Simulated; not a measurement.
Two isomers of C3H9BO: A = `BC(O)CC`, B = `CB(C)CO`.

Isolated molecules relaxed with PBE0-D4/def2-TZVP; ΔE leaves out vibrations. CBS: MP2 limit from def2 TZ/QZ plus the TZ coupled-cluster correction, frozen cores. Functionals use def2-TZVPP. B3LYP here is the variant with VWN-RPA as its local correlation; programs differ in this. Each species was taken in one conformer, which may not be the lowest. Close contacts that the SMILES don't draw, and that count in the energies: O···B 1.67 Å in `BC(O)CC`.

(1) Which is lower in electronic energy at CCSD(T)/CBS, and by how much? (Estimate.)

(2) Give E(B) − E(A) in kJ/mol with PBE0-D4, CCSD(T)/def2-TZVPP, ωB97M-V, B3LYP-D4, r2SCAN-D4, HF/def2-TZVPP, CCSD/def2-TZVPP. (An estimate is asked.)

Largest T1 diagnostic: 0.011.

Answers

(1) The program gave: B, by 82.3 kJ/mol.

(2) Computed: PBE0-D4 -86.1, CCSD(T)/def2-TZVPP -78.3, ωB97M-V -84.1, B3LYP-D4 -90.2, r2SCAN-D4 -87.4, HF/def2-TZVPP -101.6, CCSD/def2-TZVPP -83.0. None reverses the order clearly.

From PBE to PBE0 (25 % exact exchange), in def2-TZVPP and without D4, E(B) − E(A) moves by −3.6 kJ/mol. In def2-TZVPP, CCSD(T) changes the Hartree–Fock value by +23.3 kJ/mol (the triples alone add +4.7 kJ/mol) and MP2 changes it by +25.8 kJ/mol.

Wall-clock times of runs on species here (14 atoms): PBE0-D4/def2-TZVPP single point (2 runs), 3.3 to 4.8 s each; r2SCAN-D4/def2-TZVPP single point (2 runs), 6 to 8 s each; wB97M-V/def2-TZVPP single point (2 runs), 14 to 20 s each; CCSD(T)/def2-TZVPP single point (2 runs), 4.6 to 6.5 min each. They ran on 4 threads of Arm Neoverse N1 or Arm Neoverse V1. The hosts were shared, and the program was a development build.
